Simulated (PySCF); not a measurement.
## Sound and unsound settings

Molecule: SMILES c1(C=O)cccc(C)c1, C8H8O; geometry GFN2-xTB.

Molfile (atoms numbered from 1):
```
C8H8O
     RDKit          3D

 17 17  0  0  0  0  0  0  0  0999 V2000
   -2.3242   -1.0133   -0.0348 C   0  0  0  0  0  0  0  0  0  0  0  0
   -1.0484   -0.2280   -0.0535 C   0  0  0  0  0  0  0  0  0  0  0  0
   -1.0611    1.1335   -0.3438 C   0  0  0  0  0  0  0  0  0  0  0  0
    0.1129    1.8683   -0.3796 C   0  0  0  0  0  0  0  0  0  0  0  0
    1.3221    1.2529   -0.1239 C   0  0  0  0  0  0  0  0  0  0  0  0
    1.3561   -0.1113    0.1671 C   0  0  0  0  0  0  0  0  0  0  0  0
    2.6365   -0.7713    0.4405 C   0  0  0  0  0  0  0  0  0  0  0  0
    3.7148   -0.2336    0.4422 O   0  0  0  0  0  0  0  0  0  0  0  0
    0.1689   -0.8407    0.1990 C   0  0  0  0  0  0  0  0  0  0  0  0
   -2.2309   -1.8942    0.5956 H   0  0  0  0  0  0  0  0  0  0  0  0
   -3.1472   -0.4028    0.3294 H   0  0  0  0  0  0  0  0  0  0  0  0
   -2.5737   -1.3437   -1.0437 H   0  0  0  0  0  0  0  0  0  0  0  0
   -2.0049    1.6219   -0.5411 H   0  0  0  0  0  0  0  0  0  0  0  0
    0.0784    2.9236   -0.6058 H   0  0  0  0  0  0  0  0  0  0  0  0
    2.2503    1.8034   -0.1413 H   0  0  0  0  0  0  0  0  0  0  0  0
    2.5418   -1.8555    0.6567 H   0  0  0  0  0  0  0  0  0  0  0  0
    0.2016   -1.8974    0.4271 H   0  0  0  0  0  0  0  0  0  0  0  0
  1  2  1  0
  2  3  2  0
  3  4  1  0
  4  5  2  0
  5  6  1  0
  6  7  1  0
  7  8  2  0
  6  9  2  0
  9  2  1  0
  1 10  1  0
  1 11  1  0
  1 12  1  0
  3 13  1  0
  4 14  1  0
  5 15  1  0
  7 16  1  0
  9 17  1  0
M  END
```

All runs: PySCF 2.14, non-relativistic, gas phase unless a solvent (IEF-PCM) is named; grid level 2, GIAOs and SCF threshold 1e-9 unless changed. The yardstick, PBE0/pcSseg-1, gives these isotropic shieldings σ (ppm, equivalent atoms averaged): C3 46.2, C9 46.8, C4 52.3, H15 23.35, H13 23.98, H17 24.02, H10/H11/H12 29.09.

Task: What do these inputs give? (1) solvent chloroform; PBE0/6-311G**; level_shift 0.3; aux def2-qzvpp-jkfit; (2) PBE0/6-31G; aux def2-qzvpp-jkfit

Result: 
```
run    outcome  functions  wall time    C3    C9    C4    H15    H13    H17  H10/H11/H12
  1  converged        210    2.2 min  49.5  50.6  56.9  23.68  24.02  24.01        29.40
  2  converged         97       49 s  70.8  70.3  76.2  24.69  25.36  25.50        30.44
```

Times are on 1 thread of an Intel Xeon, shared host.

Task: Comment on the technical settings.

Result: 
- Run 1: The orbital basis and medium differ from the yardstick's, which in itself moves the values. The level shift changes the path of the SCF (14 cycles), not the solution, provided the same state is reached. The other auxiliary basis adds little: it changes only the density-fitting error.
- Run 2: The orbital basis differs from the yardstick's, which in itself moves the values. The other auxiliary basis adds little: it changes only the density-fitting error.
